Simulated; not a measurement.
An input meant for fac-CoF3(H2O)3 (CoO3F3H6) (charge 0, singlet; atoms displaced at random, 0.15 Å in each coordinate).

```yaml
crystal:
  periodic: [false, false, false]
  atoms:
    - {symbol: Co, position_ang: [0.099909, -0.051701, 0.200696]}
    - {symbol: F, position_ang: [-0.096237, 0.183964, 1.754687]}
    - {symbol: F, position_ang: [2.083999, 0.053884, -0.010316]}
    - {symbol: F, position_ang: [0.094959, 1.809744, -0.290211]}
    - {symbol: O, position_ang: [0.390078, 0.307176, -2.148393]}
    - {symbol: O, position_ang: [-1.975629, 0.626012, 0.032923]}
    - {symbol: O, position_ang: [0.234292, -1.694052, 0.601155]}
    - {symbol: H, position_ang: [1.434919, -0.269176, -2.109294]}
    - {symbol: H, position_ang: [0.462651, 0.867089, -1.807549]}
    - {symbol: H, position_ang: [-1.529725, 1.446905, 0.131274]}
    - {symbol: H, position_ang: [-1.883680, 0.675314, 1.251127]}
    - {symbol: H, position_ang: [-0.067938, -1.531413, 1.275856]}
    - {symbol: H, position_ang: [1.052635, -1.889145, 0.726554]}
basis:
  gaussian: {orbitals: 6-31G, nuclear_model: gaussian}
magnetization: {spin_polarized: true, initial_magnetization: 10}
hamiltonian: {xc: {name: wB97X}}
output: {forces: true}
```

```sh
$ dft run in.yaml --threads 4 --pin off --events-out ev --progress --plain --max-ram 4787MiB
```

Output, abridged:

```
Functional definition: wB97X
930 factors; integrals over basis functions are off by at most 4.7e-4 eV
352 factors; integrals over basis functions are off by at most 1.0e-5 eV
mean field evaluation 1: about -51945.4863 eV, gradient 7.8e1 eV
mean field evaluation 2: about -51714.2687 eV, gradient 2.6e2 eV
mean field evaluation 4: about -51966.5624 eV, gradient 2.7e1 eV
mean field evaluation 8: about -51969.5218 eV, gradient 3.0e0 eV
mean field evaluation 16: about -51971.1276 eV, gradient 2.7e0 eV
mean field evaluation 32: about -51971.2695 eV, gradient 9.8e-6 eV
mean field evaluation 64: about -51971.1316 eV, gradient 1.5e0 eV
mean field -51971.26945250 eV, -1909.9089249876 hartree, gradient 9.8e-6 eV, S^2 30.020065; 6 other end points of the search recorded, 0 dependent functions left out
reference -51971.26944322 eV, -1909.9089246467 hartree; 47, 37 occupied and 48, 58 virtual orbitals, 930 factors
Total energy: -51971.26944322 eV, -1909.9089246467 hartree
Atom 0 at     0.099909    -0.051701     0.200696 Å, force     1.660086     5.599169    -7.419380 eV/Å
Atom 1 at    -0.096237     0.183964     1.754687 Å, force     0.517630     2.037458     7.450076 eV/Å
Atom 2 at     2.083999     0.053884    -0.010316 Å, force    -0.001838     0.304829     0.632573 eV/Å
Atom 3 at     0.094959     1.809744    -0.290211 Å, force     0.278071    -0.821547     0.151717 eV/Å
Atom 4 at     0.390078     0.307176    -2.148393 Å, force   -10.924807   -43.145257   -29.683886 eV/Å
Atom 5 at    -1.975629     0.626012     0.032923 Å, force    -3.002756    -2.146705    -5.673342 eV/Å
Atom 6 at     0.234292    -1.694052     0.601155 Å, force     1.547845    -8.226106   -20.215223 eV/Å
Atom 7 at     1.434919    -0.269176    -2.109294 Å, force     5.405775    -3.176318    -0.673935 eV/Å
Atom 8 at     0.462651     0.867089    -1.807549 Å, force     6.002852    47.219655    26.889690 eV/Å
Atom 9 at    -1.529725     1.446905     0.131274 Å, force     0.272498     4.372139    -0.842904 eV/Å
Atom 10 at    -1.883680     0.675314     1.251127 Å, force    -1.538776     0.051151     6.193865 eV/Å
Atom 11 at    -0.067938    -1.531413     1.275856 Å, force   -11.232041     2.302405    22.560630 eV/Å
Atom 12 at     1.052635    -1.889145     0.726554 Å, force    11.015460    -4.370873     0.630120 eV/Å
Dipole moment:     0.061268     0.175963     0.205777 e Å
```

Task: Something in this input is off. What?

Result: The spin is set far too high (10 unpaired electrons typed, 0 in the singlet as meant). Self-consistency was reached. The result belongs to that input, not to the species as meant.

The calculation behind this (13 atoms in its input) took 35 s of wall time on 4 threads of Arm Neoverse V1. The host was shared with other jobs. The program was a development build.
